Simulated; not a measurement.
CuI, charge -1, doublet, at a GFN2-xTB geometry (such geometries of metal compounds can be far from the true shape) (the multiplicity is a formal guess) (core potentials on I) (a gas-phase anion). Base run: SVWN5/def2-SVP.

Here is a job for the program.
Input:
```yaml
crystal:
  periodic: [false, false, false]
  atoms:
    - {symbol: Cu, position_ang: [-0.00000000, -0.00000000, -1.64845868]}
    - {symbol: I, position_ang: [0.00000000, 0.00000000, 0.90198683]}
basis:
  gaussian:
    orbitals: def2-SVP
hamiltonian:
  xc: {name: SVWN5}
total_charge: -1
magnetization: {spin_polarized: true, initial_magnetization: 1}
```

Variants of this job, named by their change:

```csv
change,ΔE vs base (eV),<S^2>
base,0.00,0.751
charge = 0; multiplicity = 1,(withheld),0.000
reference = restricted open-shell,0.00,0.750
charge = 0; multiplicity = 3,3.13,2.001
charge = -1; multiplicity = 6; reference = restricted open-shell,12.71,8.750
charge = 1; multiplicity = 2,10.11,0.751
charge = -1; multiplicity = 4,(withheld),(withheld)
charge = -2; multiplicity = 1,4.24,0.000
charge = -1; multiplicity = 6,12.70,8.751
```

Fill in the missing entries.


- charge = 0; multiplicity = 1, ΔE vs base (eV): 1.20
- charge = -1; multiplicity = 4, ΔE vs base (eV): 5.25
- charge = -1; multiplicity = 4, <S^2>: 3.751

All states are at the same geometry, so the differences are vertical. Another spin state of an ion may lie lower. Anions depend strongly on diffuse functions, and one that lies above the neutral species isn't bound at this level. A row whose <S^2> is well above S(S+1) is a mixture of spin states.
